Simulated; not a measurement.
Reaction (hydrogenolysis of a Zn–N bond): `[NH2][Zn][CH2]F` + H₂ → `F[CH2][ZnH]` + NH₃

Computed with an electronic-structure code on PBE0-D4/def2-TZVP structures; ΔE is electronic, products minus reactants. CCSD(T)/CBS is the MP2 limit (def2-TZVPP, def2-QZVPP) plus CCSD(T) − MP2 in def2-TZVPP, frozen cores. This one scheme is used for every species. DFT in def2-TZVPP. Scalar relativity is left out up to krypton. One conformer a species, not always the lowest.

```
             level  ΔE (kJ/mol)
           PBE0-D4         -5.4
RPA@PBE/def2-TZVPP         -2.9
```

What does CCSD(T)/CBS give? (An estimate is asked.)

Computed: +4.4 kJ/mol. The listed levels differ from it by -9.8, -7.3 kJ/mol.

What do rigid-rotor, harmonic-oscillator terms from PBE0-D4/def2-TZVP frequencies (298.15 K, 1 bar) make of the CCSD(T)/CBS value? (Estimate.)

The program gave: ΔZPE = +15.5 kJ/mol, ΔH = +15.6 kJ/mol, ΔS = 13 J/(mol·K), ΔG = +11.7 kJ/mol.

Largest T1 diagnostic among the species: 0.015.

Leaving LDA and LC-ωPBE aside and taking each functional with its dispersion term where it has one, the values, not all of them listed here, spread over 17.2 kJ/mol, from B97M-V to BLYP-D4. LDA lies +5.3 kJ/mol from PBE without D4. In def2-TZVPP, CCSD(T) changes the Hartree–Fock value by +23.3 kJ/mol (the triples alone add +4.4 kJ/mol) and MP2 changes it by +33.6 kJ/mol.

CCSD(T)/CBS has its own doubt, a few kJ/mol, so smaller differences from it don't rank the levels.

Wall times of runs on species here (2 to 8 atoms): CCSD(T)/def2-TZVPP single point (2 runs), 0.1 to 1.6 s each; PBE0-D4/def2-TZVPP single point (4 runs), 0.05 to 3 s each; CCSD(T)/def2-QZVPP single point (2 runs), 0.15 to 10 s each; PBE0-D4/def2-TZVP vibrational analysis (4 runs), 0.15 s to 2 min each. They ran on 2 threads of various AMD EPYC, Arm Neoverse and Intel Xeon processors (where recorded). Some hosts were shared, and the program was a development build.
